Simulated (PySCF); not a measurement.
Mg(Br)(SiH3) (BrH3MgSi), SMILES [SiH3][Mg][Br]. Heavy atoms are numbered as in [Mg:1]([Br:2])[SiH3:3]. Hydrogens are named by the atom that carries them.

The structure is a stationary point at TPSSh-D3(BJ)/def2-TZVP.

All values below come from CAM-B3LYP/def2-TZVPD (PySCF).

Mulliken values depend strongly on the basis, most of all with diffuse functions as here. ESP charges are fitted to the potential on shells at 1.4 to 2.0 van der Waals radii. Atomic charges (e), one atom of each kind:

```tsv
atom	Mulliken	ESP fit	IAO	meta-Löwdin
Mg1	0.42	0.63	1.32	1.23
Br2	-0.39	-0.41	-0.80	-0.77
Si3 (SiH3)	0.24	-0.08	-0.19	-0.22
H on Si3	-0.09	-0.04	-0.11	-0.08
```
